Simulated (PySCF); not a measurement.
Species: C6H9NS.
Numbering: `[CH3:1][CH:2]([CH3:3])[c:4]1[cH:5][cH:6][s:7][n:8]1` (hydrogens: H9, H10, H11 on C1; H12 on C2; H13, H14, H15 on C3; H16 on C5; H17 on C6)

The same species was optimised twice, with GFN2-xTB and with PBE0-D3(BJ)/def2-SVP (PySCF), and the same property calculations (PySCF, gas phase) were run on both structures.

```json
{"coordinate": "S7–N8 (Å)", "GFN2-xTB": "1.631", "PBE0-D3(BJ)/def2-SVP": "1.658", "change": "+0.027"}
{"coordinate": "C4–C5 (Å)", "GFN2-xTB": "1.418", "PBE0-D3(BJ)/def2-SVP": "1.432", "change": "+0.014"}
{"coordinate": "C5–C6 (Å)", "GFN2-xTB": "1.361", "PBE0-D3(BJ)/def2-SVP": "1.369", "change": "+0.008"}
{"coordinate": "C2–C4 (Å)", "GFN2-xTB": "1.499", "PBE0-D3(BJ)/def2-SVP": "1.506", "change": "+0.007"}
{"coordinate": "C4–N8 (Å)", "GFN2-xTB": "1.309", "PBE0-D3(BJ)/def2-SVP": "1.316", "change": "+0.007"}
{"coordinate": "C6–S7 (Å)", "GFN2-xTB": "1.715", "PBE0-D3(BJ)/def2-SVP": "1.709", "change": "-0.006"}
{"coordinate": "C2–C3 (Å)", "GFN2-xTB": "1.530", "PBE0-D3(BJ)/def2-SVP": "1.528", "change": "-0.002"}
{"coordinate": "C1–C2 (Å)", "GFN2-xTB": "1.530", "PBE0-D3(BJ)/def2-SVP": "1.528", "change": "-0.002"}
{"coordinate": "C4–N8–S7 (°)", "GFN2-xTB": "111.8", "PBE0-D3(BJ)/def2-SVP": "110.1", "change": "-1.7"}
{"coordinate": "C6–S7–N8 (°)", "GFN2-xTB": "93.6", "PBE0-D3(BJ)/def2-SVP": "94.9", "change": "+1.3"}
{"coordinate": "C3–C2–C4 (°)", "GFN2-xTB": "110.3", "PBE0-D3(BJ)/def2-SVP": "111.2", "change": "+0.9"}
{"coordinate": "C1–C2–C4 (°)", "GFN2-xTB": "110.3", "PBE0-D3(BJ)/def2-SVP": "111.2", "change": "+0.9"}
{"coordinate": "C1–C2–C3 (°)", "GFN2-xTB": "110.9", "PBE0-D3(BJ)/def2-SVP": "111.7", "change": "+0.8"}
{"coordinate": "C2–C4–C5 (°)", "GFN2-xTB": "125.6", "PBE0-D3(BJ)/def2-SVP": "124.9", "change": "-0.7"}
{"coordinate": "C5–C4–N8 (°)", "GFN2-xTB": "114.9", "PBE0-D3(BJ)/def2-SVP": "115.4", "change": "+0.5"}
{"coordinate": "C5–C6–S7 (°)", "GFN2-xTB": "109.5", "PBE0-D3(BJ)/def2-SVP": "109.0", "change": "-0.5"}
{"coordinate": "C1–C2–C4–C5 (°)", "GFN2-xTB": "-61", "PBE0-D3(BJ)/def2-SVP": "-63", "change": "-2"}
```

Rotational constants: A = 3974, B = 1085, C = 1043 MHz (GFN2-xTB) against A = 3927, B = 1072, C = 1030 MHz (PBE0-D3(BJ)/def2-SVP). Point groups within 0.08 Å: Cs and Cs.

On the GFN2-xTB structure: isotropic polarisability (au) 93.5 [PBE0/def2-SVPD]; HOMO (eV) -7.29 [PBE0/def2-SVPD]; LUMO (eV) -0.80 [PBE0/def2-SVPD]; dipole (D) 2.24 [PBE0/def2-SVPD]; HOMO (eV) -7.32 [PBE0/pcSseg-1]; LUMO (eV) -0.74 [PBE0/pcSseg-1]; dipole (D) 2.23 [PBE0/pcSseg-1]; GIAO shielding of C1/C3 (mean) (ppm) 161.3 [PBE0/pcSseg-1]; GIAO shielding of C2 (ppm) 149.1 [PBE0/pcSseg-1]; GIAO shielding of C4 (ppm) 6.4 [PBE0/pcSseg-1]; GIAO shielding of C5 (ppm) 63.9 [PBE0/pcSseg-1]; GIAO shielding of C6 (ppm) 27.8 [PBE0/pcSseg-1]; GIAO shielding of S7 (ppm) 128.4 [PBE0/pcSseg-1]; GIAO shielding of N8 (ppm) -61.9 [PBE0/pcSseg-1].

**Question.** What do these properties become on the PBE0-D3(BJ)/def2-SVP structure?

**Answer.** 
| property | level | on GFN2-xTB | on PBE0-D3(BJ)/def2-SVP | change |
| --- | --- | --- | --- | --- |
| isotropic polarisability (au) | PBE0/def2-SVPD | 93.5 | 95.0 | +1.5 |
| HOMO (eV) | PBE0/def2-SVPD | -7.29 | -7.29 | 0.00 |
| LUMO (eV) | PBE0/def2-SVPD | -0.80 | -0.86 | -0.06 |
| dipole (D) | PBE0/def2-SVPD | 2.24 | 2.32 | +0.08 |
| energy, GFN2-xTB geometry as zero (kcal/mol) | PBE0/def2-SVPD | 0.0 | -1.4 | -1.4 |
| HOMO (eV) | PBE0/pcSseg-1 | -7.32 | -7.32 | 0.00 |
| LUMO (eV) | PBE0/pcSseg-1 | -0.74 | -0.81 | -0.07 |
| dipole (D) | PBE0/pcSseg-1 | 2.23 | 2.32 | +0.09 |
| energy, GFN2-xTB geometry as zero (kcal/mol) | PBE0/pcSseg-1 | 0.0 | -1.0 | -1.0 |
| GIAO shielding of C1/C3 (mean) (ppm) | PBE0/pcSseg-1 | 161.3 | 159.6 | -1.7 |
| GIAO shielding of C2 (ppm) | PBE0/pcSseg-1 | 149.1 | 148.4 | -0.7 |
| GIAO shielding of C4 (ppm) | PBE0/pcSseg-1 | 6.4 | 3.5 | -2.9 |
| GIAO shielding of C5 (ppm) | PBE0/pcSseg-1 | 63.9 | 60.3 | -3.6 |
| GIAO shielding of C6 (ppm) | PBE0/pcSseg-1 | 27.8 | 27.6 | -0.2 |
| GIAO shielding of S7 (ppm) | PBE0/pcSseg-1 | 128.4 | 110.9 | -17.5 |
| GIAO shielding of N8 (ppm) | PBE0/pcSseg-1 | -61.9 | -71.0 | -9.1 |

The heavy atoms differ by 0.018 Å rms after alignment. Among bonds between heavy atoms S7–N8 changes most (+0.027 Å). Changes are differences of the printed values. Neither structure is proved a minimum here.

Conformer computed: `[CH3:1][CH:2]([CH3:3])[c:4]1[cH:5][cH:6][s:7][n:8]1`: C1–C2–C4–C5 -63°.

Wall-clock times with 17 atoms in the input: PBE0/pcSseg-1 NMR shielding (2 runs), 25 to 31 s each; PBE0-D3(BJ)/def2-SVP geometry optimisation, 69 s; TDDFT PBE0/def2-SVPD (2 runs), 71 s to 3.8 min each. They ran on one thread (processor not recorded). Each time covers all that its run computed.
